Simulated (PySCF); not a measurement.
BClH₄O, neutral, multiplicity 1. Atoms are numbered in the order given.

```xyz
7

B      0.8455     0.4115     0.0000
H      1.4169     0.5975     1.0291
H      1.4169     0.5975    -1.0291
Cl    -0.1676    -1.1394     0.0000
O     -0.3078     1.6361     0.0000
H     -0.8754     1.5140     0.7770
H     -0.8754     1.5140    -0.7770
```
Charge 0, spin multiplicity 1.

Geometry optimised at B3LYP-D3(BJ)/def2-TZVP.

All values below come from TDA-LC-ωPBE/def2-SVPD run with PySCF 2.14.0.

Vertical excitations. Isolated molecule, no solvent. State labels are in the subgroup Cs.

| state | symmetry | energy (eV) | λ (nm) | f | main pairs |
|---|---|---|---|---|---|
| S1 | A" | 7.05 | 176 | 0.001 | HOMO→LUMO 88 % |
| S2 | A' | 7.92 | 157 | 0.109 | HOMO−1→LUMO 88 % |
| S3 | A" | 8.37 | 148 | 0.035 | HOMO→LUMO+3 55 %, HOMO→LUMO+1 21 %, HOMO→LUMO+8 9 % |
| S4 | A' | 8.80 | 141 | 0.012 | HOMO→LUMO+2 48 %, HOMO−2→LUMO 39 % |
| S5 | A" | 8.84 | 140 | 0.012 | HOMO→LUMO+1 28 %, HOMO→LUMO+5 28 %, HOMO→LUMO+3 17 %, HOMO→LUMO+13 9 % |
| S6 | A" | 9.03 | 137 | 0.040 | HOMO→LUMO+1 34 %, HOMO→LUMO+5 33 %, HOMO−3→LUMO 11 %, HOMO→LUMO+7 6 % |
| S7 | A' | 9.03 | 137 | 0.052 | HOMO−2→LUMO 45 %, HOMO→LUMO+2 41 % |
| S8 | A' | 9.19 | 135 | 0.028 | HOMO−1→LUMO+3 62 %, HOMO−1→LUMO+1 15 % |
| S9 | A" | 9.50 | 130 | 0.023 | HOMO−1→LUMO+2 83 % |
| S10 | A" | 9.64 | 129 | 0.009 | HOMO−3→LUMO 64 % |
| T1 | A" | 6.87 | 180 | 0 | HOMO→LUMO 81 % |
| T2 | A' | 7.50 | 165 | 0 | HOMO−1→LUMO 85 % |
| T3 | A" | 7.94 | 156 | 0 | HOMO→LUMO+3 54 %, HOMO→LUMO+8 11 %, HOMO→LUMO+1 10 % |
| T4 | A" | 8.36 | 148 | 0 | HOMO→LUMO+5 32 %, HOMO→LUMO+1 18 %, HOMO→LUMO+13 15 %, HOMO→LUMO+3 8 % |
Triplets are in the Tamm–Dancoff approximation.
